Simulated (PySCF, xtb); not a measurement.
C2H8BFO, neutral, multiplicity 1. Atoms are numbered in the order given.

```xyz
13

B      0.1295     0.2504     0.0000
F      1.4480    -0.1702     0.0000
C     -0.3994     0.8240     1.3843
H     -0.0664     0.2315     2.2552
H      0.0106     1.8400     1.5249
H     -1.4970     0.9116     1.4216
C     -0.3994     0.8240    -1.3843
H     -0.0664     0.2315    -2.2552
H     -1.4970     0.9116    -1.4216
H      0.0106     1.8400    -1.5249
O     -0.6568    -1.4691     0.0000
H     -0.2635    -1.9106    -0.7696
H     -0.2635    -1.9106     0.7696
```

Geometry: B3LYP-D3(BJ)/def2-SVP. The structure was generated by enumeration; whether it is a known compound was not checked.

Calculation: C-PCM-B3LYP/def2-SVP in PySCF.

The values are the electrostatic part of the solvation free energy, E(continuum) − E(gas) at the gas-phase geometry, in a cavity of scaled van der Waals radii (PySCF's table); cavitation and dispersion terms are not included. In vacuum the orbital gap is 7.83 eV. The dipole moment in vacuum is 3.09 D.

Computed values in water (ε = 78.36), n-hexane (ε = 1.88), chlorobenzene (ε = 5.70):
| solvent | ε | ΔG(elec) (kcal/mol) | dipole (D) | gap (eV) |
|---|---|---|---|---|
| water | 78.36 | -8.9 | 3.74 | 8.82 |
| n-hexane | 1.88 | -4.0 | 3.36 | 8.30 |
| chlorobenzene | 5.70 | -7.3 | 3.61 | 8.66 |

For comparison, GFN2-xTB/ALPB(water) (xtb, at the GFN2-xTB geometry, all terms of that model) gives -11.8 kcal/mol.
